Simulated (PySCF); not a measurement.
Isomers of C7H10Cl2Si.

All values: PBE0/pcSseg-1 (PySCF) at GFN2-xTB geometries, gas phase, one conformer each.

Question: Rank by dipole moment, lowest first.
A. `[CH2:1]=[C:2]([CH3:3])[Si@H:4]([Cl:5])[C:6]1=[C:7]([Cl:8])[CH2:9][CH2:10]1` with C1–C2–Si4–Cl5 -125°, C2–Si4–C6–C7 -24°
B. `[CH:1]#[C:2]/[CH:3]=[C:4](\[CH:5]([Cl:6])[Cl:7])[SiH:8]([CH3:9])[CH3:10]` with C3–C4–C5–Cl6 120°, C3–C4–Si8–C9 59°
C. `[CH3:1][C:2]#[C:3]/[C:4]([SiH3:5])=[C:6](\[CH3:7])[CH:8]([Cl:9])[Cl:10]` with C4–C6–C8–Cl9 -127°
D. `[CH3:1][C:2]#[C:3][C@@H:4]([Cl:5])[C@H:6]([Cl:7])[C@H:8]1[CH2:9][SiH2:10]1` with C3–C4–C6–Cl7 68°, C4–C6–C8–C9 -166°

Answer: A (1.27 D), D (1.68 D), B (2.16 D), C (2.98 D).

Question: Rank by the highest IAO charge on any atom, highest value first.
A. `[CH:1]#[C:2]/[CH:3]=[C:4](\[CH:5]([Cl:6])[Cl:7])[SiH:8]([CH3:9])[CH3:10]` with C3–C4–C5–Cl6 120°, C3–C4–Si8–C9 59°
B. `[CH2:1]=[CH:2][CH2:3][Si@H:4]([Cl:5])[C:6]1=[C:7]([Cl:8])[CH2:9][CH2:10]1` with C1–C2–C3–Si4 -107°, C2–C3–Si4–Cl5 60°, C3–Si4–C6–C7 -37°
C. `[CH3:1][C:2]#[C:3][C@@H:4]([Cl:5])[C@H:6]([Cl:7])[C@H:8]1[CH2:9][SiH2:10]1` with C3–C4–C6–Cl7 68°, C4–C6–C8–C9 -166°
D. `[CH3:1][C:2]#[C:3]/[C:4]([SiH3:5])=[C:6](\[CH3:7])[CH:8]([Cl:9])[Cl:10]` with C4–C6–C8–Cl9 -127°

Answer: B (+0.931 e), A (+0.908 e), C (+0.646 e), D (+0.598 e).

Question: Rank by the lowest IAO charge on any atom, lowest value first.
A. `[CH:1]#[C:2]/[CH:3]=[C:4](\[CH:5]([Cl:6])[Cl:7])[SiH:8]([CH3:9])[CH3:10]` with C3–C4–C5–Cl6 120°, C3–C4–Si8–C9 59°
B. `[CH2:1]=[CH:2][CH2:3][Si@H:4]([Cl:5])[C:6]1=[C:7]([Cl:8])[CH2:9][CH2:10]1` with C1–C2–C3–Si4 -107°, C2–C3–Si4–Cl5 60°, C3–Si4–C6–C7 -37°
C. `[CH3:1][C:2]#[C:3]/[C:4]([SiH3:5])=[C:6](\[CH3:7])[CH:8]([Cl:9])[Cl:10]` with C4–C6–C8–Cl9 -127°
D. `[CH2:1]=[C:2]([CH3:3])[Si@H:4]([Cl:5])[C:6]1=[C:7]([Cl:8])[CH2:9][CH2:10]1` with C1–C2–Si4–Cl5 -125°, C2–Si4–C6–C7 -24°
E. `[CH3:1][C:2]#[C:3][C@@H:4]([Cl:5])[C@H:6]([Cl:7])[C@H:8]1[CH2:9][SiH2:10]1` with C3–C4–C6–Cl7 68°, C4–C6–C8–C9 -166°

Answer: A (-0.716 e), B (-0.545 e), E (-0.523 e), C (-0.435 e), D (-0.419 e).

All values together:

```json
{"SMILES": "C=C(C)[Si@H](Cl)C1=C(Cl)CC1", "μ (D)": "1.27", "HOMO (eV)": "-7.32", "LUMO (eV)": "-0.70", "lowest IAO charge (e)": "-0.419 (C)", "highest IAO charge (e)": "+0.915 (Si)", "lowest Hirshfeld charge (e)": "-0.124 (C/Cl)", "highest Hirshfeld charge (e)": "+0.352 (Si)"}
{"SMILES": "CC#C[C@@H](Cl)[C@H](Cl)[C@H]1C[SiH2]1", "μ (D)": "1.68", "HOMO (eV)": "-6.94", "LUMO (eV)": "-0.30", "lowest IAO charge (e)": "-0.523 (C)", "highest IAO charge (e)": "+0.646 (Si)", "lowest Hirshfeld charge (e)": "-0.170 (C)", "highest Hirshfeld charge (e)": "+0.303 (Si)"}
{"SMILES": "C=CC[Si@H](Cl)C1=C(Cl)CC1", "μ (D)": "1.31", "HOMO (eV)": "-7.17", "LUMO (eV)": "-0.70", "lowest IAO charge (e)": "-0.545 (C)", "highest IAO charge (e)": "+0.931 (Si)", "lowest Hirshfeld charge (e)": "-0.159 (C)", "highest Hirshfeld charge (e)": "+0.362 (Si)"}
{"SMILES": "CC#C/C([SiH3])=C(\\C)C(Cl)Cl", "μ (D)": "2.98", "HOMO (eV)": "-6.89", "LUMO (eV)": "-1.57", "lowest IAO charge (e)": "-0.435 (C)", "highest IAO charge (e)": "+0.598 (Si)", "lowest Hirshfeld charge (e)": "-0.132 (C)", "highest Hirshfeld charge (e)": "+0.313 (Si)"}
{"SMILES": "C#C/C=C(\\C(Cl)Cl)[SiH](C)C", "μ (D)": "2.16", "HOMO (eV)": "-7.40", "LUMO (eV)": "-1.72", "lowest IAO charge (e)": "-0.716 (C)", "highest IAO charge (e)": "+0.908 (Si)", "lowest Hirshfeld charge (e)": "-0.215 (C)", "highest Hirshfeld charge (e)": "+0.353 (Si)"}
```

Conformers: `[CH2:1]=[C:2]([CH3:3])[Si@H:4]([Cl:5])[C:6]1=[C:7]([Cl:8])[CH2:9][CH2:10]1` with C1–C2–Si4–Cl5 -125°, C2–Si4–C6–C7 -24°; `[CH3:1][C:2]#[C:3][C@@H:4]([Cl:5])[C@H:6]([Cl:7])[C@H:8]1[CH2:9][SiH2:10]1` with C3–C4–C6–Cl7 68°, C4–C6–C8–C9 -166°; `[CH2:1]=[CH:2][CH2:3][Si@H:4]([Cl:5])[C:6]1=[C:7]([Cl:8])[CH2:9][CH2:10]1` with C1–C2–C3–Si4 -107°, C2–C3–Si4–Cl5 60°, C3–Si4–C6–C7 -37°; `[CH3:1][C:2]#[C:3]/[C:4]([SiH3:5])=[C:6](\[CH3:7])[CH:8]([Cl:9])[Cl:10]` with C4–C6–C8–Cl9 -127°; `[CH:1]#[C:2]/[CH:3]=[C:4](\[CH:5]([Cl:6])[Cl:7])[SiH:8]([CH3:9])[CH3:10]` with C3–C4–C5–Cl6 120°, C3–C4–Si8–C9 59°.

Cost: 5 timed runs behind this (PBE0/pcSseg-1 NMR shielding; inputs of 20 atoms) took 2.1 to 4.2 min of wall time each (median 2.3 min), on one thread of Arm Neoverse N1 or Intel Xeon at 2.5 GHz. The hosts were shared with other jobs.
